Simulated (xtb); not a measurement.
3,4-difluoro-2H-oxete (C₃H₂F₂O), SMILES FC1=C(F)OC1. All values are semi-empirical tight-binding results from xtb (GFN2-xTB unless named), good for trends rather than for accurate numbers. Geometry optimised at GFN2-xTB.

Optimised geometry:

Bonded distances (Å): F1–C2 1.330, C2–C3 1.330, C2–C6 1.506, C3–F4 1.312, C3–O5 1.375, O5–C6 1.447, C6–H7 1.089, C6–H8 1.089. Angles (°): F1–C2–C3 138.4, F1–C2–C6 133.9, C3–C2–C6 87.7, C2–C3–F4 140.0, C2–C3–O5 97.1, F4–C3–O5 122.9, C3–O5–C6 88.5, C2–C6–O5 86.7, C2–C6–H7 116.9, C2–C6–H8 116.9, O5–C6–H7 111.2, O5–C6–H8 111.2, H7–C6–H8 111.3.
Charge 0, spin multiplicity 1.

Computed properties:
```
Property                                          Result
-----------------------------------------  -------------
point group as xtb finds it                           Cs
orbital gap                                      4.93 eV
dipole moment                                     2.45 D
zero-point energy                          29.0 kcal/mol
G − E(el) at 298.15 K (modified RRHO)      11.0 kcal/mol
static polarisability (D4 model)              40.2 bohr³
solvation energy, GFN2-xTB/ALPB(water)     -1.7 kcal/mol
solvation energy, GFN2-xTB/ALPB(methanol)  -3.3 kcal/mol
```

Computed IR lines (harmonic; lines under 4 % of the strongest left out, lines within 3 cm⁻¹ merged):
ν (cm⁻¹): 491 (w), 676 (w), 769 (w), 1002 (w), 1073 (m), 1169 (w), 1255 (vs), 1314 (vs), 1419 (w), 1839 (m) (against the strongest line: vs over 80 %, s over 45 %, m over 15 %, w over 4 %, vw less)

### Question
Give the atomic charges and the Wiberg bond orders between heavy atoms. (The exact figures need the calculation; the answer reports its results.)

### Answer
charges (e) F1 -0.18, C2 0.10, C3 0.28, F4 -0.16, O5 -0.27, C6 0.06, H7 0.09, H8 0.09. Bond orders F1–C2 0.98, C2–C3 1.66, C3–F4 1.01, C3–O5 1.03, C2–C6 0.99, O5–C6 0.95.
